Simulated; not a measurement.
Reactions of FH$_{3}$SeSi (`F[SiH2][SeH]`).

Computed with an electronic-structure code on PBE0-D4/def2-TZVP structures; ΔE is electronic, products minus reactants. CCSD(T)/CBS adds triple-zeta CCSD(T) − MP2 to the extrapolated MP2 energy (def2 sets, frozen cores). This one scheme is used for every species. Elements past krypton have def2 core potentials. For Se, Te outer-core shells are correlated without core-valence functions, which leaves a few kJ/mol of doubt a bond. Scalar relativity is left out up to krypton. One conformer a species, not always the lowest.

(1) Order these by ΔE at CCSD(T)/CBS, lowest first. (Estimate.)
A. `F[SiH2][SeH]` + `BC=C` → `C=CB[SeH]` + `F[SiH3]`
B. `F[SiH2][SeH]` + `C=S` → `S=C[SiH2][SeH]` + H–F
C. `F[SiH2][SeH]` + H₂Te → `[SeH][SiH2][TeH]` + H–F
D. `F[SiH2][SeH]` + `C1=NCC1` → `[SeH]C1CC=N1` + `F[SiH3]`
E. `F[SiH2][SeH]` + `[CH2]1[AlH][SiH2]1` → `[SeH][SiH]1[CH2][AlH]1` + `F[SiH3]`

Largest T1 diagnostic: 0.016, for `C=S`.

Results:

(1) A (-0.26 eV), E (-0.04 eV), C (+0.71 eV), D (+1.09 eV), B (+1.36 eV).

Wall times of runs on species here (2 to 10 atoms): PBE0-D4/def2-TZVP relaxation (13 runs), 0.76 s to 2.6 min each; PBE0-D4/def2-TZVP vibrational analysis (11 runs), 1.2 s to 2.7 min each. They ran on 2 to 4 threads of various Arm Neoverse and Intel Xeon processors (where recorded). Some hosts were shared, and the program was a development build.
